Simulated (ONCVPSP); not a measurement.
# Transferability test, ONCV potential for polonium

ONCVPSP 4.0.1 input, shortened (lines: element, Z, core and valence counts, functional; n l f; lmax; l rc ep ncon nbas qcut; lloc lpopt rc5 dvloc0; l nproj debl; icmod fcfact rcfact), PBEsol, scalar-relativistic:

```
  Po 84.00   12    3  -116133      upf
    1    0    2.00
    2    0    2.00
    2    1    6.00
    3    0    2.00
    3    1    6.00
    3    2   10.00
    4    0    2.00
    4    1    6.00
    4    2   10.00
    4    3   14.00
    5    0    2.00
    5    1    6.00
    5    2   10.00
    6    0    1.00
    6    1    5.00
    2
    0    1.75    0.00    4    8    2.90
    1    2.25    0.00    5    9    4.00
    2    1.45    0.00    4    9   13.20
    4    5    1.30    6.00
    0    3    3.00
    1    2    2.50
    2    2    0.40
    3    2.50    1.00
```

In the d channel the program set the typed energies aside and used -1.278, 0.250 Ha.

Energies are relative to the spin-unpolarised reference configuration 5d10 6s1 6p5; without spin polarisation the order of configurations can differ from experiment.

**Question.** Give the all-electron excitation energy and the error of the potential for: 5d10 6s2 6p4; 5d10 6s2 6p3; 5d10 6s2 6p2; 5d10 6s2 6p1.

**Answer.**

| valence configuration | charge | ΔE all-electron (eV) | error AE − PS (meV) |
| --- | --- | --- | --- |
| 5d10 6s2 6p4 | 0 | -11.492 | -2.9 |
| 5d10 6s2 6p3 | +1 | -2.244 | -12 |
| 5d10 6s2 6p2 | +2 | 14.806 | -28 |
| 5d10 6s2 6p1 | +3 | 40.373 | -50 |

Levels in the configuration 5d10 6s2 6p3:

| level | all-electron (eV) | pseudo (eV) |
| --- | --- | --- |
| 5d | -41.760 | -41.671 |
| 6s | -25.065 | -25.056 |
| 6p | -13.018 | -13.024 |

Note: ghosts flagged at negative energy: s at -508189.0 eV; GHOST(+) flagged for p at 83.6 eV, s at 139.2 eV, s at 484.4 eV. A true bound ghost makes a file unfit for plane-wave use.

Timing: the ONCVPSP run behind this took 4.7 s (wall time) on one thread (processor not recorded).
